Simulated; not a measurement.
The numbers below are computed, except where a source is named.
All-electron atom: the fermium ion Fm4+ in [Rn] 5f10 (the NIST ground configuration). Level of theory: scalar-relativistic Kohn-Sham, PBEsol, spin-polarised, spherical densities, finite nucleus; open shells are filled with parallel spins first (spin-orbit coupling, left out, can overturn this in heavy ions); Fermi nuclear charge, rms radius 5.89 fm (estimated from 0.836 A^(1/3) + 0.57 fm) (a radial shooting solver on a logarithmic mesh with Libxc functionals).

Normalised radial functions P(r) = r R(r), r in bohr:

```
   r/bohr * 6p up, o 6p down, + 5f up (the largest magnitude, 1.05, reaches the edge; | marks zero, & curves that meet)
0.0005021                             &
0.0006697                             &
0.0009004                             &
 0.001201                             &
 0.001602                             &
 0.002154                             &
 0.002872                             &
 0.003831                             +&
 0.005151                             +&
  0.00687                             + &
 0.009163                             + &
  0.01232                             +  &
  0.01643                             +   &
  0.02209                             +    &
  0.02946                             +    &
   0.0393                             |+ &
  0.05283                             & +
  0.07047                         &   |  +
  0.09398                      &      |     +
   0.1264                         &   |         +
   0.1685                             |  &          +
   0.2248                             |        &    +
   0.3022                             |    &  +
   0.4031                      &  +   |
   0.5376           +    &            |
   0.7228  +                       &  |
    0.964   +                         |              &
    1.286         +                   |                        &
    1.729                  +          |                    &
    2.306                        +    |          &
    3.075                           + |  *o
    4.135                             +&
```

6p up: eigenvalue -68.355 eV, 4 radial nodes at r = 0.0532, 0.151, 0.342, 0.757 bohr, <r> = 1.50 bohr, 90 % of the charge inside 2.14 bohr. 6p down: eigenvalue -66.834 eV, 4 radial nodes at r = 0.0532, 0.151, 0.342, 0.757 bohr, <r> = 1.51 bohr, 90 % of the charge inside 2.16 bohr. 5f up: eigenvalue -52.714 eV, 1 radial node at r = 0.369 bohr, <r> = 1.02 bohr, 90 % of the charge inside 1.59 bohr.

Cost: the run behind this took 0.43 s (wall time) on one thread (processor not recorded).
